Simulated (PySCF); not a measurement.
Al(Me)(OH)2(OH2) (CH7AlO3), SMILES O.[CH3][Al]([OH])[OH] (of its parts, which are bonded in the computed structure), neutral, multiplicity 1.

Geometry: PBE0-D3(BJ)/def2-SVP. The values are those of a single conformer.

Level of theory: HF/def2-TZVP (PySCF).

The total energy is -508.72893 hartree, the highest occupied level comes out as -11.00 eV and the lowest empty level is 2.93 eV. The orbital gap comes out as 13.93 eV and the dipole moment is 0.72 D. The quadrupole, principal values (traceless, Buckingham form, about the centre of nuclear charge) is -9.54, 1.80, 7.74 D·Å. The mean static polarisability is 43.9 bohr³ (6.51 Å³). The polarisability, principal values comes out as 40.9, 44.5, 46.4 bohr³.
